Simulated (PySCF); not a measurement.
From one molecule to another.

First species: Ga(SbMe3)F3, C3H9F3GaSb.
SMILES: `[CH3][Sb]([CH3])([CH3])->[Ga]([F])([F])[F]`

Second species: C2H3F3.
Cartesian coordinates in Å at the PBE0-D3(BJ)/def2-SVP level; atoms count from 1:
```xyz
8
C2H3F3 angstrom
C      0.7854   -0.1289    0.0347
C     -0.6925    0.1129   -0.0309
F     -1.1771   -0.1287   -1.2544
F     -0.9958    1.3794    0.2752
F     -1.3587   -0.6730    0.8225
H      0.9983   -1.1737   -0.2237
H      1.1445    0.0771    1.0509
H      1.2960    0.5349   -0.6743
```

Levels: PBE0/def2-SVPD for HOMO energy, LUMO energy, HOMO–LUMO gap and static isotropic polarisability; TDDFT PBE0/def2-SVPD for lowest singlet excitation; TDA PBE0/def2-SVPD for lowest triplet excitation (Tamm–Dancoff). Geometries: PBE0-D3(BJ)/def2-SVP. Each species is one conformer at its optimised geometry, gas phase (atoms past krypton carry core potentials, spin–orbit coupling is left out). Electronic properties by PySCF.

| property | column X | column Y |
| --- | --- | --- |
| HOMO energy | -11.06 eV | -8.34 eV |
| LUMO energy | 0.69 eV | -0.63 eV |
| HOMO–LUMO gap | 11.75 eV | 7.71 eV |
| lowest singlet excitation | 10.51 eV | 6.66 eV |
| lowest triplet excitation (Tamm–Dancoff) | 10.29 eV | 5.78 eV |
| static isotropic polarisability | 29.3 au | 104.4 au |

(1) Which column belongs to which species?

(2) How does each property change from the first species to the second?

## Answers

(1) Column X is the second species and column Y the first. The first has 17 atoms and 136 electrons, the second 8 and 42.

(2) HOMO energy -2.72 eV; LUMO energy +1.32 eV; HOMO–LUMO gap +4.04 eV; lowest singlet excitation +3.85 eV; lowest triplet excitation (Tamm–Dancoff) +4.51 eV; static isotropic polarisability -75.1 au.

On the first: The vertical singlet–triplet gap S1 − T1 is 0.88 eV (TDDFT singlet less Tamm–Dancoff triplet). The 15 singlets span 6.66 to 8.49 eV, and their oscillator strengths add up to 1.17. Atoms past krypton carry effective core potentials; spin–orbit coupling is left out.

On the second: The vertical singlet–triplet gap S1 − T1 is 0.22 eV (TDDFT singlet less Tamm–Dancoff triplet; S1: HOMO→LUMO, weight 0.99; T1: HOMO→LUMO, weight 0.96). The polarisability is 4.35 Å³ as a volume (1 au = 0.148185 Å³), or 0.70 au for each of the 42 electrons.

Cost: of two timed runs behind this (TDDFT PBE0/def2-SVPD; inputs of 8 to 17 atoms), the shorter needed 32 s of wall time and the longer 1.9 min, on one thread of Arm Neoverse V2 (where recorded). Some hosts were shared, so the times are rough.
